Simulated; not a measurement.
Results of a calculation; reference values are marked as such.
Species: Lr. Configuration: [Rn] 5f14 7s2 7p1. Level of theory: scalar-relativistic Kohn-Sham, PBE, spin-unpolarised, spherical densities, point nucleus (a radial shooting solver on a logarithmic mesh with Libxc functionals).

Unscreened Slater integrals over Kohn-Sham orbitals (hartree). Empty in this configuration: 6d.

\begin{tabular}{lr}
integral & value \\ \hline
F0(7p,7p) & 0.17346 \\
F2(7p,7p) & 0.092388 \\
F0(7p,7s) & 0.20422 \\
G1(7p,7s) & 0.099158 \\
F0(7p,5f) & 0.22810 \\
F2(7p,5f) & 0.025667 \\
G2(7p,5f) & 0.0060769 \\
G4(7p,5f) & 0.0053336 \\
F0(7p,6p) & 0.22367 \\
F2(7p,6p) & 0.041157 \\
G0(7p,6p) & 0.0065383 \\
G2(7p,6p) & 0.0088278 \\
F0(7p,6d) & 0.20865 \\
F2(7p,6d) & 0.079017 \\
G1(7p,6d) & 0.064782 \\
G3(7p,6d) & 0.043398 \\
F0(7s,7s) & 0.27138 \\
F0(7s,5f) & 0.34744 \\
G3(7s,5f) & 0.016002 \\
F0(7s,6p) & 0.33518 \\
G1(7s,6p) & 0.035328 \\
F0(7s,6d) & 0.28830 \\
G2(7s,6d) & 0.12250 \\
F0(5f,5f) & 0.92260 \\
F2(5f,5f) & 0.45608 \\
F4(5f,5f) & 0.29794 \\
F6(5f,5f) & 0.21894 \\
F0(5f,6p) & 0.69160 \\
F2(5f,6p) & 0.29068 \\
G2(5f,6p) & 0.17705 \\
G4(5f,6p) & 0.13188 \\
F0(5f,6d) & 0.41816 \\
F2(5f,6d) & 0.10717 \\
F4(5f,6d) & 0.051783 \\
G1(5f,6d) & 0.050989 \\
G3(5f,6d) & 0.038475 \\
G5(5f,6d) & 0.029016 \\
F0(6p,6p) & 0.59968 \\
F2(6p,6p) & 0.32684 \\
F0(6p,6d) & 0.39792 \\
F2(6p,6d) & 0.16600 \\
G1(6p,6d) & 0.17011 \\
G3(6p,6d) & 0.10494 \\
F0(6d,6d) & 0.31747 \\
F2(6d,6d) & 0.15720 \\
F4(6d,6d) & 0.10094 \\
\end{tabular}

Derived for the open shells (J is the average intra-shell exchange parameter used in DFT+U). 7p: J = F2/5 = 0.01848 hartree.

Timing: the calculation behind this took 0.17 s on one thread (processor not recorded).
